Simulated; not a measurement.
Species: Ti12+. Configuration: [He] 2s2 2p(1/2: 1, 3/2: 4) 3s1 (not the ground configuration).

Method: Dirac Kohn-Sham, BLYP, spin-unpolarised, spherical densities, finite nucleus; Fermi nuclear charge, rms radius 3.5921 fm; computed with a radial shooting solver on a logarithmic mesh with Libxc functionals.

Energy parts (hartree):
| part | energy |
|---|---|
| total | -778.37522 |
| kinetic | 786.47556 |
| electron-nucleus | -1711.95250 |
| Hartree | 179.03173 |
| exchange-correlation | -31.93001 |

Orbitals (lengths in bohr, moments of r in powers of bohr; <r^-3> diverges for s and p1/2):
orbital  occ.  eigenvalue (hartree)      <r^4>  <r^-3>  small-component weight
1s1/2       2             -193.3320  0.0001083       -                6.22e-03
2s1/2       2             -32.28360    0.02363       -                1.15e-03
2p1/2       1             -29.31317    0.01755       -                1.13e-03
2p3/2       4             -29.08238    0.01807   280.8                1.12e-03
3s1/2       1             -11.60862     0.8358       -                3.70e-04

The highest occupied level is 3s1/2 at -315.89 eV. The density falls to 0.001 e/bohr^3 at r = 1.68 bohr. Summed over all electrons, <r^2> = 1.475 bohr^2, which gives a Langevin (diamagnetic) susceptibility term of -1.17 x 10^-6 cm^3/mol.

The calculation behind this took 0.05 s of wall time on one thread (processor not recorded).
